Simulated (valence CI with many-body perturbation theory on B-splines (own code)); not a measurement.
Questions on Rg97+

Method: configuration interaction combined with many-body perturbation theory (CI+MBPT): four valence electrons over a frozen Dirac-Fock core [Ne], radial functions for each j: 9 s, 9 p, 8 d, 6 f, 3 g, 1 h, with the one-electron correlation potential Σ1 (screened to all orders), the two-electron term Σ2, the three-electron term Σ3, Breit, model QED; selected single and double excitations, second order for the rest, scaled by the run's own slope (own B-spline code, finite nucleus).

The last digits are not significant, and no measured levels were compared; by estimate large intervals hold to a few tenths of a per cent, small ones and those within an open d or f shell to about a per cent. The start configuration was taken from a lighter ion of the sequence.

Levels are named by their leading jj configuration (3d3/2^4 stands for four electrons in 3d with j = 3/2), which in mixed levels can hold well under half, so a name can repeat and another be missing.

Rates and lifetimes use the calculated energies. Strong lines usually hold to 10 to 20 %, long lifetimes can be off by a factor of two.

Question: What is the ground level?

Answer: (3s^2 3p1/2^2) J=0, composition 67 % 3s2.3p2 3P + 33 % 3s2.3p2 1S.

Question: What is the ionisation energy?

Answer: 18853 eV.

Question: Where does the other parity begin?

Answer: At (3s 3p1/2^2 3p3/2) J=2, 25492 × 10³ cm⁻¹.

Question: What are the static dipole polarisabilities of the lowest levels?

Answer: (3s^2 3p1/2^2) J=0 0.000155 bohr³, of which the core gives 6.50e-06.

Question: How well does LS coupling describe the low levels?

Answer: Among the lowest 20 levels the leading LS term, summed over configurations, holds 58 % on average. For single configurations the figures are 54 % in LS and 91 % in jj coupling. Terms mix most in the J = 2 level at 33189 × 10³ cm⁻¹, where the leading one holds 27 %.

Question: Name the longest-lived excited levels whose lifetime is computed, and their main decay.

Answer: (3s^2 3p1/2 3p3/2) J=2 at 22945 × 10³ cm⁻¹ lives 62.5 ps, mostly by E2 to (3s^2 3p1/2^2) J=0; (3s^2 3p1/2 3d3/2) J=2 at 25815 × 10³ cm⁻¹ lives 30.2 ps, mostly by E1 to (3s^2 3p1/2 3p3/2) J=2.

The run behind this took 49 s of wall time on one thread of Arm Neoverse N1. The host was shared, so the time is rough.
